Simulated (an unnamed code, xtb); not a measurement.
**Two isomers of C4H9BrO**

We compare I, `C[C@H](O)CCBr`, a singlet, with II, `C[C@H](CO)CBr`, a singlet. Both are isolated molecules in the gas phase, relaxed with PBE-D3(BJ)/def2-SVP; each stands in its lowest conformer found.

I (Å):

```json
{"atom": "C", "x (Å)": "1.1833", "y (Å)": "-0.4860", "z (Å)": "-0.5392"}
{"atom": "C", "x (Å)": "-0.0390", "y (Å)": "-0.1608", "z (Å)": "0.3192"}
{"atom": "C", "x (Å)": "-1.0484", "y (Å)": "0.7156", "z (Å)": "-0.4306"}
{"atom": "C", "x (Å)": "-2.2606", "y (Å)": "1.0415", "z (Å)": "0.4264"}
{"atom": "Br", "x (Å)": "-3.5749", "y (Å)": "2.1338", "z (Å)": "-0.5465"}
{"atom": "O", "x (Å)": "-0.7346", "y (Å)": "-1.3433", "z (Å)": "0.7082"}
{"atom": "H", "x (Å)": "1.7214", "y (Å)": "0.4338", "z (Å)": "-0.8458"}
{"atom": "H", "x (Å)": "1.9015", "y (Å)": "-1.1209", "z (Å)": "0.0210"}
{"atom": "H", "x (Å)": "0.8756", "y (Å)": "-1.0367", "z (Å)": "-1.4512"}
{"atom": "H", "x (Å)": "0.3021", "y (Å)": "0.4039", "z (Å)": "1.2259"}
{"atom": "H", "x (Å)": "-0.1058", "y (Å)": "-1.9055", "z (Å)": "1.1956"}
{"atom": "H", "x (Å)": "-0.5483", "y (Å)": "1.6497", "z (Å)": "-0.7590"}
{"atom": "H", "x (Å)": "-1.3737", "y (Å)": "0.1768", "z (Å)": "-1.3457"}
{"atom": "H", "x (Å)": "-1.9899", "y (Å)": "1.6261", "z (Å)": "1.3265"}
{"atom": "H", "x (Å)": "-2.7861", "y (Å)": "0.1221", "z (Å)": "0.7392"}
```

II (Å):

```xyz
15

C    -1.0658    2.1984    0.1425
C    -0.3436    0.8882    0.4943
C     1.1494    1.1297    0.7867
C    -0.5329   -0.1141   -0.6429
Br    0.0304   -1.9381   -0.1598
O     1.8620    1.6298   -0.3331
H    -0.9559    2.9415    0.9591
H    -0.6550    2.6467   -0.7873
H    -2.1497    2.0388   -0.0243
H    -0.8004    0.4684    1.4175
H     1.6267    0.1638    1.0509
H     1.2428    1.8000    1.6757
H     1.5642    2.5449   -0.4851
H    -1.5917   -0.2051   -0.9470
H     0.0864    0.1726   -1.5140
```

Runs give these differences E(II) − E(I): GFN2-xTB +6.3 kJ/mol; HF/STO-3G +13.2 kJ/mol (at GFN2-xTB geometries); r2SCAN-D4/def2-SVP +10.0 kJ/mol (at GFN2-xTB geometries).

Task: Estimate E(II) − E(I) at the level CCSD(T)/def2-SVP + ΔMP2/def2-TZVPP.

Result: Calculated at CCSD(T)/def2-SVP + ΔMP2/def2-TZVPP: E(II) − E(I) = +9.3 kJ/mol, so structure I lies lower.

Level by level:

| level | geometry | E(II) − E(I) (kJ/mol) | departure from the last row (kJ/mol) | job, with rough time for the two |
| --- | --- | --- | --- | --- |
| GFN2-xTB | GFN2-xTB | +6.3 | −3.0 | optimisation |
| HF/STO-3G | GFN2-xTB | +13.2 | +3.9 | single point, 0.42 s |
| r2SCAN-D4/def2-SVP | GFN2-xTB | +10.0 | +0.7 | single point, 4.4 s |
| PBE-D3(BJ)/def2-SVP | PBE-D3(BJ)/def2-SVP | +7.9 | −1.4 | optimisation, 21 s |
| HF/def2-SVP | PBE-D3(BJ)/def2-SVP | +16.6 | +7.3 | part of the CCSD(T) run |
| MP2/def2-SVP | PBE-D3(BJ)/def2-SVP | +8.7 | −0.6 | part of the CCSD(T) run |
| CCSD(T)/def2-SVP | PBE-D3(BJ)/def2-SVP | +9.5 | +0.2 | single point |
| CCSD(T)/def2-SVP + ΔMP2/def2-TZVPP | PBE-D3(BJ)/def2-SVP | +9.3 |  | single point, 1.7 min |

As drawn, both hold the same kinds of bond in the same numbers.

None of the levels shown reverses the order. The largest departure from CCSD(T)/def2-SVP + ΔMP2/def2-TZVPP is that of HF/def2-SVP, 7.3 kJ/mol. The last row adds to CCSD(T) the change of the MP2 difference between the two basis sets, here −0.2 kJ/mol.

With thermal terms from frequencies at re-optimised GFN2-xTB minima (ideal gas, soft modes damped towards free rotors, one conformer each, 298.15 K, 1 atm): the zero-point term adds +1.3 kJ/mol; ΔH is +10.0 and ΔG +11.9 kJ/mol.

The correlated steps freeze 14 core orbitals; the filled d shell of Br is correlated, in a basis made for valence electrons. Codes used: unnamed code, xtb 6.7.1; the last row on 4 threads of Arm Neoverse V1 on a shared host.

Wall time of the runs with 15 atoms in the input: unnamed code (10 runs), 0.2 to 43 s each. They ran on 4 threads of Arm Neoverse V1. The machines were shared, and the unnamed code was a development build.
